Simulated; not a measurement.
Polarisability of the uranium ion U+, [Rn] 5f3 7s2, at imaginary frequency. Calculated with a radial shooting solver on a logarithmic mesh with Libxc functionals: scalar-relativistic Kohn-Sham, LDA (Slater exchange, VWN5 correlation), spin-unpolarised, spherical densities, finite nucleus; Fermi nuclear charge, rms radius 5.8571 fm. Response by self-consistent Sternheimer equations with the Hartree and adiabatic LDA kernel, the relativistic mass of each level held fixed and spin-orbit coupling left out.

w (hartree),alpha1(iw) (bohr^3)
0.00266,77.31
0.0143,76.91
0.0360,74.77
0.0697,68.67
0.118,57.21
0.186,42.47
0.280,28.90
0.413,19.02
0.605,12.51
0.892,8.143
1.35,5.030
2.12,2.813
3.59,1.355
6.94,0.5012
17.5,0.1125

Static values: alpha1 = 77.32 bohr^3 (11.46 angstrom^3; uncoupled 155.2).

The run behind this took 1.2 s (wall time) on one thread (processor not recorded).
